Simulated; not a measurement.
Reactions of C2H8MgN2 (`C[N](C)[Mg][NH2]`).

Gas-phase electronic energies from the program, PBE0-D4/def2-TZVP geometries. CBS: MP2 limit from def2 TZ/QZ plus the TZ coupled-cluster correction, frozen cores. This one scheme is used for every species. No spin–orbit coupling; open shells (•) take unrestricted orbitals. For Br, Mg outer-core shells are correlated without core-valence functions, which leaves a few kJ/mol of doubt a bond. Scalar relativity is left out up to krypton. One conformer a species, not always the lowest.

```json
{"reaction": "`C[N](C)[Mg][NH2]` → `[NH2][Mg]`• + `C[N]C`•", "MP2/CBS(def2) (kJ/mol)": "339", "CCSD/CBS(def2) (kJ/mol)": "305"}
{"reaction": "`C[N](C)[Mg][NH2]` + H–F → `[NH2][Mg][F]` + `CNC`", "MP2/CBS(def2) (kJ/mol)": "-131", "CCSD/CBS(def2) (kJ/mol)": "-136"}
{"reaction": "`C[N](C)[Mg][NH2]` + CH₃OH → `C[O][Mg][NH2]` + `CNC`", "MP2/CBS(def2) (kJ/mol)": "-74", "CCSD/CBS(def2) (kJ/mol)": "-77"}
{"reaction": "`C[N](C)[Mg][NH2]` + CH₄ → `[CH3][Mg][NH2]` + `CNC`", "MP2/CBS(def2) (kJ/mol)": "66", "CCSD/CBS(def2) (kJ/mol)": "61"}
{"reaction": "`C[N](C)[Mg][NH2]` + CH₄ → `[CH3][Mg][N](C)C` + NH₃", "MP2/CBS(def2) (kJ/mol)": "75", "CCSD/CBS(def2) (kJ/mol)": "73"}
{"reaction": "`C[N](C)[Mg][NH2]` + H₂ → `[NH2][MgH]` + `CNC`", "MP2/CBS(def2) (kJ/mol)": "40", "CCSD/CBS(def2) (kJ/mol)": "23"}
{"reaction": "`C[N](C)[Mg][NH2]` + H₂ → `C[N](C)[MgH]` + NH₃", "MP2/CBS(def2) (kJ/mol)": "49", "CCSD/CBS(def2) (kJ/mol)": "36"}
{"reaction": "`C[N](C)[Mg][NH2]` → `[NH2][MgH]` + `C=NC`", "MP2/CBS(def2) (kJ/mol)": "174", "CCSD/CBS(def2) (kJ/mol)": "157"}
{"reaction": "`C[N](C)[Mg][NH2]` + H₂S → `C[N](C)[Mg][SH]` + NH₃", "MP2/CBS(def2) (kJ/mol)": "-80", "CCSD/CBS(def2) (kJ/mol)": "-79"}
{"reaction": "`C[N](C)[Mg][NH2]` + HBr → `[NH2][Mg][Br]` + `CNC`", "MP2/CBS(def2) (kJ/mol)": "-167", "CCSD/CBS(def2) (kJ/mol)": "-171"}
```

(1) Give the CCSD(T)/CBS values in the same order. (Best estimate.)

Largest T1 diagnostic: 0.014, for `C[N]C`•.

## Answers

(1) The calculation gave: 314, -132, -73, 62, 72, 28, 39, 157, -80, -166 kJ/mol.

Wall times of runs on species here (2 to 14 atoms): PBE0-D4/def2-TZVP relaxation (20 runs), 0.15 to 23 s each; PBE0-D4/def2-TZVP vibrational analysis (20 runs), 0.15 s to 3.7 min each. They ran on 2 to 4 threads of various AMD EPYC, Arm Neoverse and Intel Xeon processors (where recorded). Some hosts were shared with other jobs. The program was a development build.
